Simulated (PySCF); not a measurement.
Series: strange bonding at carbon and silicon. Isolated molecules, 0 K electronic values unless said otherwise. Each species was relaxed from one start; no search for lower structures was made at this level. Strings in code marks are SMILES.

Calculation: PBE-D3(BJ)/def2-SVP // B3LYP-D3(BJ)/def2-SVP in PySCF. All candidates: neutral, multiplicity 1. Excitations are Tamm–Dancoff values on a coarser integration grid. The basis has no diffuse functions, so Rydberg states are missing or too high.

```
Quantity              Result
-------------------  -------
dipole moment         0.24 D
T1 excitation (TDA)  1.92 eV
HOMO–LUMO gap        2.29 eV
```

Question: Which member has these values?
(A) pentasila[1.1.1]propellane `[SiH2]1[Si]23[SiH2][Si]12[SiH2]3`
(B) [1.1.1]propellane `C1C23CC12C3`
(C) disilyne with silyl groups `[SiH3][Si]#[Si][SiH3]`
(D) twistane `C1CC2CC3CCC2CC13`

Answer: C, disilyne with silyl groups `[SiH3][Si]#[Si][SiH3]`. Its relaxation ended in a folded form, with both silyl groups leaning over the central Si–Si bond at acute Si–Si–Si angles, not in the trans-bent chain known for disilynes; the values belong to that folded form. The others give [1.1.1]propellane `C1C23CC12C3`: 0.00 D, 4.73 eV, 5.74 eV; pentasila[1.1.1]propellane `[SiH2]1[Si]23[SiH2][Si]12[SiH2]3`: 0.01 D, 2.52 eV, 3.02 eV; twistane `C1CC2CC3CCC2CC13`: 0.00 D, 6.78 eV, 6.85 eV
